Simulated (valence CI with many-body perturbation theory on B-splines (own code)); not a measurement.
**Bh IV: electric-dipole lines**

Computed by relativistic CI+MBPT: four valence electrons over a frozen Dirac-Fock core [Rn] 5f14, radial functions for each j: 7 s, 7 p, 8 d, 6 f, 4 g, 1 h, with the one-electron correlation potential Σ1 (screened to all orders), the two-electron term Σ2, the three-electron term Σ3, Breit, model QED; selected single and double excitations, second order for the rest (own B-spline code, finite nucleus).

No measured spectrum was set against this ion. As an estimate, terms of the open shell hold to 2 to 4 % of their energy, and close levels can change places; different configurations can be misplaced against each other by 1,000 to 8,000 cm⁻¹. Among the levels kept, up to 340 cm⁻¹ of a level comes from second order outside the variational space, and about a tenth of that is noise between levels of different J, which matters for small intervals.

Lines 151 to 200 of 561 in falling wavelength, among levels below 17.672 eV, chosen from the strongest by gf and those to the six lowest levels. Wavelengths and rates use the calculated energies, so an error of 2000 cm⁻¹ moves a line at 126.7 nm by 2.5 % and its rate by three times that or more. Electric multipoles are in the length gauge, E1 and E2 with the static RPA response of the core. Weak lines are less certain than strong ones. Lines between different terms over intervals too small for the method are left out, as are lines whose strength nearly cancels. Where a level lies close to another of its J and parity, the split of strength between their lines is uncertain. The highest levels of a list are the least certain.

Levels are named by their leading jj configuration (3d3/2^4 stands for four electrons in 3d with j = 3/2), which in mixed levels can hold well under half, so a name can repeat and another be missing. Letters in brackets count levels of one name in rising energy.

```
λ vac (nm)                           Upper                       Lower   A (s⁻¹)  S (a.u.)
     126.7          (6d3/2^2 7s 7p3/2) J=4     (6d3/2 6d5/2^3) J=4 [a]  1.78e+08  1.60e+00
     126.5   (6d3/2 6d5/2^2 7p1/2) J=5 [b]       (6d3/2^2 6d5/2^2) J=5  3.55e+08  3.90e+00
     126.4      (6d3/2^2 7s 7p1/2) J=1 [a]            (6d3/2^3 7s) J=1  6.16e+08  1.84e+00
     126.3      (6d3/2 6d5/2 7s 7p3/2) J=5         (6d3/2 6d5/2^3) J=6  1.79e+08  1.95e+00
     125.7   (6d3/2 6d5/2^2 7p3/2) J=5 [b]   (6d3/2^2 6d5/2^2) J=4 [c]  6.99e+07  7.53e-01
     125.6   (6d3/2 6d5/2^2 7p1/2) J=4 [b]  (6d3/2^2 6d5/2 7s) J=4 [a]  1.08e+08  9.55e-01
     125.5      (6d3/2^2 7s 7p1/2) J=2 [b]         (6d3/2^3 6d5/2) J=1  1.80e+07  8.78e-02
     125.4   (6d3/2 6d5/2^2 7p3/2) J=5 [a]  (6d3/2 6d5/2^2 7s) J=4 [d]  7.15e+07  7.66e-01
     124.8  (6d3/2 6d5/2 7s 7p1/2) J=4 [c]  (6d3/2 6d5/2^2 7s) J=5 [a]  2.11e+08  1.82e+00
     124.7   (6d3/2 6d5/2^2 7p1/2) J=4 [a]  (6d3/2^2 6d5/2 7s) J=3 [a]  1.02e+08  8.75e-01
     124.7  (6d3/2 6d5/2 7s 7p1/2) J=4 [a]         (6d3/2^3 6d5/2) J=4  1.56e+08  1.35e+00
     124.4   (6d3/2 6d5/2^2 7p1/2) J=2 [a]         (6d3/2^3 6d5/2) J=3  4.09e+07  1.94e-01
     124.4   (6d3/2^2 6d5/2 7p3/2) J=5 [d]      (6d3/2 6d5/2^2 7s) J=6  6.97e+07  7.27e-01
     124.2   (6d3/2^2 6d5/2 7p3/2) J=3 [c]   (6d3/2^2 6d5/2^2) J=3 [c]  2.33e+08  1.54e+00
     124.1   (6d3/2^2 6d5/2 7p1/2) J=1 [b]            (6d3/2^3 7s) J=2  4.29e+08  1.21e+00
     124.1  (6d3/2 6d5/2 7s 7p3/2) J=4 [b]  (6d3/2 6d5/2^2 7s) J=3 [f]  9.16e+07  7.77e-01
     123.8   (6d3/2 6d5/2^2 7p3/2) J=4 [b]  (6d3/2 6d5/2^2 7s) J=5 [b]  1.27e+08  1.07e+00
     123.8  (6d3/2 6d5/2 7s 7p1/2) J=2 [a]         (6d3/2^3 6d5/2) J=2  1.69e+08  7.91e-01
     123.5   (6d3/2 6d5/2^2 7p1/2) J=2 [b]   (6d3/2^2 6d5/2^2) J=2 [a]  2.14e+08  9.97e-01
     123.5      (6d5/2^2 7s 7p1/2) J=3 [a]     (6d3/2 6d5/2^3) J=4 [a]  1.15e+08  7.47e-01
     122.8   (6d3/2^2 6d5/2 7p3/2) J=2 [d]   (6d3/2^2 6d5/2^2) J=3 [c]  1.71e+08  7.80e-01
     122.6      (6d3/2 6d5/2 7s 7p3/2) J=5         (6d3/2 6d5/2^3) J=5  1.22e+08  1.22e+00
     122.5   (6d3/2^2 6d5/2 7p1/2) J=1 [b]         (6d3/2^3 6d5/2) J=1  4.64e+08  1.27e+00
     122.5   (6d3/2 6d5/2^2 7p1/2) J=4 [a]         (6d3/2^3 6d5/2) J=3  2.10e+07  1.71e-01
     122.2   (6d3/2 6d5/2^2 7p3/2) J=4 [b]  (6d3/2 6d5/2^2 7s) J=4 [d]  8.74e+07  7.09e-01
     122.1      (6d3/2^2 7s 7p1/2) J=2 [b]            (6d3/2^3 7s) J=1  2.77e+07  1.24e-01
     121.7   (6d3/2 6d5/2^2 7p3/2) J=3 [c]  (6d3/2 6d5/2^2 7s) J=4 [d]  1.17e+08  7.27e-01
     121.7   (6d3/2^2 6d5/2 7p1/2) J=3 [c]  (6d3/2^2 6d5/2 7s) J=3 [a]  2.27e+08  1.41e+00
     121.6       (6d3/2 6d5/2^2 7p1/2) J=6      (6d3/2^2 6d5/2 7s) J=5  8.66e+07  1.00e+00
     121.4   (6d3/2^2 6d5/2 7p3/2) J=4 [c]   (6d3/2^2 6d5/2^2) J=3 [c]  2.51e+08  2.00e+00
     121.0      (6d3/2^2 7s 7p1/2) J=1 [b]         (6d3/2^3 6d5/2) J=2  3.19e+08  8.36e-01
     120.9   (6d3/2^2 6d5/2 7p3/2) J=2 [b]  (6d3/2^2 6d5/2 7s) J=2 [b]  3.84e+08  1.67e+00
     120.8   (6d3/2 6d5/2^2 7p3/2) J=3 [d]  (6d3/2 6d5/2^2 7s) J=4 [d]  1.56e+08  9.49e-01
     120.7  (6d3/2 6d5/2 7s 7p1/2) J=4 [b]      (6d3/2^2 6d5/2 7s) J=5  3.31e+08  2.59e+00
     120.6   (6d3/2 6d5/2^2 7p1/2) J=2 [c]   (6d3/2^2 6d5/2^2) J=3 [a]  2.12e+08  9.17e-01
     120.3          (6d3/2^2 7s 7p1/2) J=0         (6d3/2^3 6d5/2) J=1  4.33e+08  3.72e-01
     120.2   (6d3/2 6d5/2^2 7p1/2) J=1 [b]   (6d3/2^2 6d5/2^2) J=2 [a]  2.70e+08  6.95e-01
     120.1   (6d3/2 6d5/2^2 7p1/2) J=3 [c]  (6d3/2^2 6d5/2 7s) J=4 [b]  2.24e+08  1.34e+00
     120.1   (6d3/2 6d5/2^2 7p1/2) J=2 [a]         (6d3/2^3 6d5/2) J=2  4.37e+07  1.87e-01
     120.0  (6d3/2 6d5/2 7s 7p1/2) J=3 [a]            (6d3/2^3 7s) J=2  3.97e+07  2.37e-01
     119.8   (6d3/2^2 6d5/2 7p3/2) J=5 [a]  (6d3/2 6d5/2^2 7s) J=4 [a]  1.43e+08  1.33e+00
     119.7             (6d3/2^3 7p3/2) J=3  (6d3/2^2 6d5/2 7s) J=4 [a]  1.85e+08  1.10e+00
     119.7  (6d3/2 6d5/2 7s 7p1/2) J=2 [c]          (6d3/2^2 7s^2) J=2  1.74e+08  7.38e-01
     119.6  (6d3/2 6d5/2 7s 7p1/2) J=2 [b]         (6d3/2^3 6d5/2) J=3  2.45e+08  1.04e+00
     119.6   (6d3/2^2 6d5/2 7p1/2) J=3 [c]         (6d3/2^3 6d5/2) J=3  3.54e+08  2.09e+00
     119.6      (6d3/2 6d5/2 7s 7p1/2) J=1       (6d3/2^2 6d5/2^2) J=1  3.25e+08  8.23e-01
     119.5   (6d3/2^2 6d5/2 7p3/2) J=3 [d]   (6d3/2^2 6d5/2^2) J=4 [b]  4.36e+08  2.57e+00
     119.5      (6d3/2 6d5/2 7s 7p1/2) J=1     (6d3/2 6d5/2^3) J=2 [a]  2.77e+08  6.99e-01
     119.3   (6d3/2^2 6d5/2 7p3/2) J=4 [c]   (6d3/2^2 6d5/2^2) J=4 [b]  2.98e+08  2.25e+00
     119.3   (6d3/2 6d5/2^2 7p3/2) J=2 [d]   (6d3/2^2 6d5/2^2) J=2 [d]  1.66e+08  6.96e-01
```

Timing: the run behind this took 5.8 min of wall time on one thread of Intel Xeon Platinum 8488C (Sapphire Rapids). The host was shared with other jobs, which can slow a run.
